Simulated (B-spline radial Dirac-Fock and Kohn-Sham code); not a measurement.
**Elastic and transport cross sections of actinium for electrons**

Method: relativistic (Dirac) partial waves in the static field of the Dirac-Fock atom with Furness-McCarthy exchange, without polarisation or absorption potentials. Computed with an atomic code on a B-spline grid. Below a few hundred eV the neglected polarisation potential matters, most of all at small angles. σ_tr1 and σ_tr2 weight the cross section with 1 − P₁ and 1 − P₂ of cos θ; "backward" is the share scattered beyond 90°.

```tsv
energy (eV)	σ (a₀²)	σ_tr1 (a₀²)	σ_tr2 (a₀²)	σ/σ_tr1	backward (%)
50	62.0	24.6	17.4	2.52	21
52.7	60.2	24.1	17.3	2.50	21
52.9	60.1	24.0	17.3	2.50	21
53.1	59.9	24.0	17.3	2.50	21
59.7	55.9	22.9	17.5	2.44	22
63.6	53.7	22.3	17.8	2.41	22
68.8	51.0	21.5	18.3	2.37	22
75.1	48.1	20.5	18.8	2.35	21
75.6	47.8	20.4	18.8	2.35	21
91.1	41.9	17.8	19.3	2.36	20
98.8	?	?	?	?	?
100	39.3	16.3	19.0	2.41	18
169	30.3	8.51	13.0	3.56	8.2
200	29.1	6.99	11.1	4.17	6.2
206	29.0	6.78	10.8	4.27	6.0
276	27.6	5.37	8.69	5.13	5.7
```

Q: Fill in the row for 98.8 eV.

A: σ = 39.6 a₀², σ_tr1 = 16.5 a₀², σ_tr2 = 19.0 a₀², σ/σ_tr1 = 2.41, backward 19 %. The ratio σ/σ_tr1 is roughly the number of elastic collisions that randomise the direction.
